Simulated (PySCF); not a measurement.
Tautomers of O=C1CC=CC1. Gas-phase values, no solvent. One relaxed conformer stands for each flexible species; it need not be the lowest. Strings in code marks are SMILES.

The HOMO–LUMO gap from two functionals at the same geometries (B3LYP-D3(BJ)/def2-TZVP), both in PySCF: PBE-D3(BJ)/def2-TZVP and ωB97X-D3(BJ)/def2-TZVP. 

```
species                              PBE-D3(BJ)/def2-TZVP (eV)
-----------------------------------  -------------------------
`O=C1CC=CC1`                                              3.87
`O=C1C=CCC1`                                              3.15
`OC1=CC=CC1` (H–O–C–C torsion 180°)                       3.51
```

Problem. What does ωB97X-D3(BJ)/def2-TZVP give for each?

Solution. 
- `O=C1CC=CC1`: 11.38
- `O=C1C=CCC1`: 10.45
- `OC1=CC=CC1` (H–O–C–C torsion 180°): 9.90
Over these rows, drawn at random from the members with no instability flagged (it was tested for open shells, ions and some series alone), PBE minus ωB97X-D3(BJ): mean -7.06 eV, from -7.51 eV to -6.39 eV.
